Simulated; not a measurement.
The numbers below are computed, except where a source is named.
Species: Cs2+. Configuration: [Kr] 4d10 5s2 5p5 (the NIST ground configuration).

Level of theory: scalar-relativistic Kohn-Sham, PBEsol, spin-polarised, spherical densities, finite nucleus; open shells are filled with parallel spins first (spin-orbit coupling, left out, can overturn this in heavy ions); Fermi nuclear charge, rms radius 4.8041 fm (a radial shooting solver on a logarithmic mesh with Libxc functionals).

Energy parts (eV):
| part | energy |
|---|---|
| total | -211772.81 |
| kinetic | 223094.74 |
| electron-nucleus | -511667.84 |
| Hartree | 81925.72 |
| exchange-correlation | -5125.42 |

Orbitals (lengths in bohr, moments of r in powers of bohr; <r^-3> diverges for s and p1/2; r(max) is where P^2 peaks):
| orbital | occ. | eigenvalue (eV) | <r^-3> | r(max) | <r^2> |
|---|---|---|---|---|---|
| 1s up | 1 | -35796.89 | - | 0.01679 | 0.0009257 |
| 1s down | 1 | -35796.84 | - | 0.01679 | 0.0009257 |
| 2s up | 1 | -5629.991 | - | 0.09492 | 0.01484 |
| 2s down | 1 | -5629.965 | - | 0.09492 | 0.01484 |
| 2p up | 3 | -5053.240 | 6583 | 0.07620 | 0.01178 |
| 2p down | 3 | -5053.197 | 6583 | 0.07620 | 0.01178 |
| 3s up | 1 | -1183.778 | - | 0.2726 | 0.1023 |
| 3s down | 1 | -1183.734 | - | 0.2726 | 0.1023 |
| 3p up | 3 | -998.1520 | 1282 | 0.2667 | 0.1024 |
| 3p down | 3 | -998.1027 | 1282 | 0.2667 | 0.1024 |
| 3d up | 5 | -725.4052 | 176.6 | 0.2204 | 0.08844 |
| 3d down | 5 | -725.3581 | 176.6 | 0.2204 | 0.08844 |
| 4s up | 1 | -237.0077 | - | 0.6425 | 0.5449 |
| 4s down | 1 | -236.9124 | - | 0.6425 | 0.5448 |
| 4p up | 3 | -177.6205 | 263.1 | 0.6729 | 0.6223 |
| 4p down | 3 | -177.5206 | 263.1 | 0.6729 | 0.6219 |
| 4d up | 5 | -91.1674 | 28.55 | 0.7206 | 0.8144 |
| 4d down | 5 | -91.0247 | 28.60 | 0.7206 | 0.8118 |
| 5s up | 1 | -43.0302 | - | 1.532 | 3.260 |
| 5s down | 1 | -42.2804 | - | 1.528 | 3.258 |
| 5p up | 3 | -29.1577 | 34.89 | 1.746 | 4.431 |
| 5p down | 2 | -28.3899 | 34.86 | 1.744 | 4.462 |

The highest occupied level is 5p down at -28.390 eV. Summed over all electrons, <r^2> = 43.49 bohr^2, which gives a Langevin (diamagnetic) susceptibility term of -34.4 x 10^-6 cm^3/mol. The electron density at the nucleus is 3.061e+05 e/bohr^3 (large components only). For comparison, the ionisation energy in NIST's Atomic Spectra Database is 33.195 eV (semi-empirical). In exact Kohn-Sham theory the highest level is minus the ionisation energy, but local and semilocal functionals leave it too shallow, through self-interaction and a potential that decays too fast; potentials with the right tail come closer. The density falls to 0.001 e/bohr^3 at r = 3.80 bohr. The spin density at the nucleus is -0.8821 e/bohr^3 (1s -0.2296, 2s 0.0539, 3s 0.0274, 4s 0.1244, 5s -0.8581).

The run behind this took 0.19 s of wall time on one thread (processor not recorded).
